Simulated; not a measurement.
All-electron atom: Mt I in [Rn] 5f14 6d7 7s2 (a chosen configuration; the ground configuration is not known).

Method: scalar-relativistic Kohn-Sham, AM05, spin-unpolarised, spherical densities, point nucleus; computed with a radial shooting solver on a logarithmic mesh with Libxc functionals.

Energy parts (eV):
total: -1188669.57
kinetic: 1559752.16
electron-nucleus: -3157952.05
Hartree: 426679.12
exchange-correlation: -17148.80

Orbitals (lengths in bohr, moments of r in powers of bohr; r(90%) holds 90 % of the orbital's charge):
1s: occ. 2; eigenvalue (eV) -179516.5; <r^2> 0.0001530; r(90%) 0.0195
2s: occ. 2; eigenvalue (eV) -36062.90; <r^2> 0.002237; r(90%) 0.0682
2p: occ. 6; eigenvalue (eV) -27441.09; <r^2> 0.002287; r(90%) 0.0709
3s: occ. 2; eigenvalue (eV) -9580.419; <r^2> 0.01454; r(90%) 0.166
3p: occ. 6; eigenvalue (eV) -7275.539; <r^2> 0.01722; r(90%) 0.182
3d: occ. 10; eigenvalue (eV) -5830.295; <r^2> 0.01465; r(90%) 0.173
4s: occ. 2; eigenvalue (eV) -2687.583; <r^2> 0.06516; r(90%) 0.343
4p: occ. 6; eigenvalue (eV) -1942.811; <r^2> 0.08183; r(90%) 0.387
4d: occ. 10; eigenvalue (eV) -1392.724; <r^2> 0.08822; r(90%) 0.408
4f: occ. 14; eigenvalue (eV) -869.7753; <r^2> 0.08045; r(90%) 0.402
5s: occ. 2; eigenvalue (eV) -673.8913; <r^2> 0.2542; r(90%) 0.671
5p: occ. 6; eigenvalue (eV) -428.2103; <r^2> 0.3406; r(90%) 0.780
5d: occ. 10; eigenvalue (eV) -230.7523; <r^2> 0.4430; r(90%) 0.902
6s: occ. 2; eigenvalue (eV) -113.2735; <r^2> 1.103; r(90%) 1.40
6p: occ. 6; eigenvalue (eV) -50.5948; <r^2> 1.779; r(90%) 1.80
5f: occ. 14; eigenvalue (eV) -49.8095; <r^2> 0.7055; r(90%) 1.18
7s: occ. 2; eigenvalue (eV) -8.1790; <r^2> 8.088; r(90%) 3.93
6d: occ. 7; eigenvalue (eV) -5.8472; <r^2> 4.672; r(90%) 3.08

The highest occupied level is 6d at -5.847 eV. The density falls to 0.001 e/bohr^3 at r = 4.52 bohr. Summed over all electrons, <r^2> = 81.54 bohr^2, which gives a Langevin (diamagnetic) susceptibility term of -64.6 x 10^-6 cm^3/mol.

Time and hardware: the run behind this took 0.22 s (wall time) on one thread of Arm Neoverse V2. The host was shared, so the time is rough.
